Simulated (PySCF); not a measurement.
Isomers of C5H7BCl2, one conformer each; single-point electronic energies without zero-point terms and without any empirical dispersion term.

All values: wB97X-D/def2-SVPD (PySCF, non-relativistic), each on one gas-phase PBE0-D3(BJ)/def2-SVP geometry that isn't relaxed in the solvent. The solvent is an IEF-PCM continuum (cavity from Bondi-type radii × 1.2). Specific hydrogen bonds and non-electrostatic terms are outside this model.

```tsv
isomer	relative energy, gas (kcal/mol)	dipole (D)
`C=C(C)/C=C/B(Cl)Cl`	0.0	3.23
`C1CC(=CB(Cl)Cl)C1`	4.3	3.38
`C=C(/C=C/C)B(Cl)Cl`	7.3	1.99
`C=C1CC(B(Cl)Cl)C1`	12.1	1.36
```

**Question.** How do the relative energies look in chloroform (ε = 4.711)?

**Answer.** 
| isomer | relative energy, solvent (kcal/mol) | E(solvent) − E(gas) (kcal/mol) | dipole in solvent (D) |
| --- | --- | --- | --- |
| `C=C(C)/C=C/B(Cl)Cl` | 0.0 | -2.2 | 3.94 |
| `C1CC(=CB(Cl)Cl)C1` | 4.5 | -1.9 | 4.17 |
| `C=C(/C=C/C)B(Cl)Cl` | 7.6 | -1.9 | 2.40 |
| `C=C1CC(B(Cl)Cl)C1` | 12.4 | -1.9 | 1.60 |

The order is unchanged. Conformers: `[CH2:1]=[C:2]([CH3:3])/[CH:4]=[CH:5]/[B:6]([Cl:7])[Cl:8]` with C1–C2–C4–C5 180°; `[CH2:1]=[C:2](/[CH:3]=[CH:4]/[CH3:5])[B:6]([Cl:7])[Cl:8]` with C1–C2–C3–C4 165°; `[CH2:1]=[C:2]1[CH2:3][CH:4]([B:5]([Cl:6])[Cl:7])[CH2:8]1` with C3–C4–B5–Cl6 151°. `C=C(C)/C=C/B(Cl)Cl` gains most from the continuum, while `C1CC(=CB(Cl)Cl)C1` has the largest gas-phase dipole. The gains span 0.3 kcal/mol, the gas-phase energies 12.1 kcal/mol.

Time and hardware: 8 timed runs behind this (TDDFT wB97X-D/def2-SVPD; inputs of 15 atoms) took 41 s to 1.9 min of wall time each (median 49 s), on one thread of Arm Neoverse V1 (where recorded). Some hosts were shared with other jobs, which can slow a run.
